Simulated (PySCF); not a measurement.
Isomers of C4H5F3SSi, mass 169.983 u with the commonest isotopes. Level of theory: CAM-B3LYP/def2-SVPD in PySCF (dipole) on a GFN2-xTB geometry, gas phase. One conformer each, none proved a minimum here; rigid rotors.

Task: Order these by rotational constant B, largest first.
A. `[F:1][CH2:2][C:3](=[C:4]=[S:5])[SiH2:6][CH:7]([F:8])[F:9]` with F1–C2–C3–C4 139°, C2–C3–Si6–C7 -175°, C3–Si6–C7–F8 67°
B. `FC(F)(F)C1=CSC[SiH2]1`
C. `[CH:1]#[C:2][Si@H:3]([F:4])[S:5][CH2:6][CH:7]([F:8])[F:9]` with C2–Si3–S5–C6 149°, Si3–S5–C6–C7 76°, S5–C6–C7–F8 56°

Result: A (847.1 MHz), B (799.9 MHz), C (650.4 MHz).

Task: Order these by out-of-plane moment Σ m c² = (Ia + Ib − Ic)/2, smallest first.
A. `[CH:1]#[C:2][Si@H:3]([F:4])[S:5][CH2:6][CH:7]([F:8])[F:9]` with C2–Si3–S5–C6 149°, Si3–S5–C6–C7 76°, S5–C6–C7–F8 56°
B. `[F:1][C:2]([F:3])=[C:4]([F:5])[S:6][C@H:7]1[CH2:8][SiH2:9]1` with C2–C4–S6–C7 -31°, C4–S6–C7–C8 -135°
C. `[F:1][CH2:2][C:3](=[C:4]=[S:5])[SiH2:6][CH:7]([F:8])[F:9]` with F1–C2–C3–C4 139°, C2–C3–Si6–C7 -175°, C3–Si6–C7–F8 67°
D. `[CH3:1][C:2]#[C:3][Si@@H:4]([SH:5])[C:6]([F:7])([F:8])[F:9]` with C3–Si4–S5–H 91°
E. `FC(F)(F)C1=CSC[SiH2]1`

Result: C (31.77 u·Å²), E (48.32 u·Å²), A (62.18 u·Å²), D (68.71 u·Å²), B (74.43 u·Å²).

Task: Order these by radius of gyration √(Σ m r²/M), largest first.
A. `C1SC[SiH2]C=1C(F)(F)F`
B. `[CH3:1][C:2]#[C:3][Si@@H:4]([SH:5])[C:6]([F:7])([F:8])[F:9]` with C3–Si4–S5–H 91°
C. `[CH:1]#[C:2][Si@H:3]([F:4])[S:5][CH2:6][CH:7]([F:8])[F:9]` with C2–Si3–S5–C6 149°, Si3–S5–C6–C7 76°, S5–C6–C7–F8 56°
D. `[F:1][CH2:2][C:3](=[C:4]=[S:5])[SiH2:6][CH:7]([F:8])[F:9]` with F1–C2–C3–C4 139°, C2–C3–Si6–C7 -175°, C3–Si6–C7–F8 67°

Result: D (2.432 Å), B (2.374 Å), C (2.331 Å), A (2.201 Å).

```tsv
SMILES	point group	Ia (u·Å²)	Ib (u·Å²)	Ic (u·Å²)	κ	μa (D)	μb (D)	μc (D)
FC(F)(F)C1=CSC[SiH2]1	near Cs	239.91	631.77	775.04	-0.80	2.95	0.99	0.01
C#C[Si@H](F)SCC(F)F	C1	208.47	777.02	861.13	-0.93	0.37	0.18	1.28
FCC(=C=S)[SiH2]C(F)F	C1	440.49	596.60	973.55	0.04	2.11	0.29	0.02
CC#C[Si@@H](S)C(F)(F)F	C1	387.53	639.46	889.57	-0.40	3.32	0.44	0.21
FC(F)=C(F)S[C@H]1C[SiH2]1	C1	292.89	603.18	747.20	-0.69	2.75	1.19	0.01
```

Time and hardware: 5 timed runs behind this (TDDFT CAM-B3LYP/def2-SVPD; inputs of 14 atoms) took 1.9 to 2.5 min of wall time each (median 2.2 min), on one thread of Arm Neoverse N1 or Intel Xeon at 2.5 GHz. The hosts were shared with other jobs, which can slow a run.
